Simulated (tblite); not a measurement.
Computed values, GFN2-xTB/tblite, gas phase, harmonic and unscaled. Errors from tens to a few hundred cm⁻¹ against measured bands are possible. Modes of hydrogen on phosphorus and silicon can be 10 to 20 % off. One conformer each. Thermal functions are those of the rigid rotor and harmonic oscillator, without mixing of conformers.

Question: Order these by their ideal-gas entropy at 200 K and 1 bar, highest first (J/(mol K)).
A. `CO[C@@H]1C[P@](C)(=O)[C@H]1C`
B. `CCCP1CC[C@@H]1C`
C. `CO[C@@H]1CCC[P@H](=O)C1`
D. `O[SiH2]OC1=C(C[SiH3])[C@@H]1F`
E. `C#C[C@](C)([SiH3])C(=S)CF`

Answer: D (419.4), E (386.2), A (369.5), B (355.9), C (352.5).

```tsv
SMILES	atoms	mass (u)	symmetry number	modes under 300 cm⁻¹	ZPE (kJ/mol)	S translation (J/(mol K))	S rotation	S vibration	S	Cp
O[SiH2]OC1=C(C[SiH3])[C@@H]1F	18	164.01	1	11	300.2	164.2	124.1	131.1	419.4	148.6
C#C[C@](C)([SiH3])C(=S)CF	18	160.02	1	10	324.1	163.9	120.4	101.9	386.2	145.4
CO[C@@H]1C[P@](C)(=O)[C@H]1C	22	148.07	1	10	476.1	162.9	119.1	87.6	369.5	135.8
CCCP1CC[C@@H]1C	23	130.09	1	8	534.7	161.3	116.8	77.9	355.9	120.0
CO[C@@H]1CCC[P@H](=O)C1	22	148.07	1	7	480.4	162.9	119.5	70.1	352.5	119.5
```

Entropies and Cp are for 200 K and 1 bar.

Run times: 4 of the runs behind this (GFN2-xTB harmonic vibrations; inputs of 18 to 22 atoms) took 0.82 to 0.95 s of wall time each, on one thread of various Arm Neoverse and Intel Xeon processors. The hosts were shared, so the times are rough.
